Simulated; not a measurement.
Results of a calculation; reference values are marked as such.
Rf IX, configuration [Rn] 5f10. Level of theory: Dirac Kohn-Sham, BLYP, spin-unpolarised, spherical densities, finite nucleus; open shells are shared between the two j in proportion to 2j + 1; Fermi nuclear charge, rms radius 5.95 fm (estimated from 0.836 A^(1/3) + 0.57 fm) (a radial shooting solver on a logarithmic mesh with Libxc functionals).

Normalised radial functions P(r) = r R(r) (large component), r in bohr:

```
   r/bohr * 5f7/2, o 6d5/2 (the largest magnitude, 1.17, reaches the edge; | marks zero, & curves that meet)
 0.001005                             &
 0.001351                             &
 0.001816                             &
 0.002442                             &
 0.003283                             &
 0.004378                             &
 0.005886                             &
 0.007914                             &
  0.01064                             &
  0.01431                             &
  0.01923                             *o
  0.02586                             *o
  0.03449                             *  o
  0.04637                             |*  o
  0.06234                             |  * o
  0.08382                             |    &
   0.1127                             |  o      *
   0.1515                           o |             *
   0.2037                      o      |              *
   0.2717                       o     |         *
   0.3653                          *  | o
   0.4911           *                 |         o
   0.6603  *                          |        o
   0.8877    *                    o   |
    1.193            &                |
    1.605        o            *       |
     2.14              o           *  |
    2.877                       o     *
    3.869                            o*
    5.201                             &
```

5f7/2: eigenvalue -136.50 eV, 1 radial node at r = 0.346 bohr, <r> = 0.858 bohr, 90 % of the charge inside 1.30 bohr. 6d5/2 (empty): eigenvalue -93.124 eV, 3 radial nodes at r = 0.134, 0.343, 0.821 bohr, <r> = 1.65 bohr, 90 % of the charge inside 2.35 bohr.

The run behind this took 0.16 s of wall time on one thread (processor not recorded).
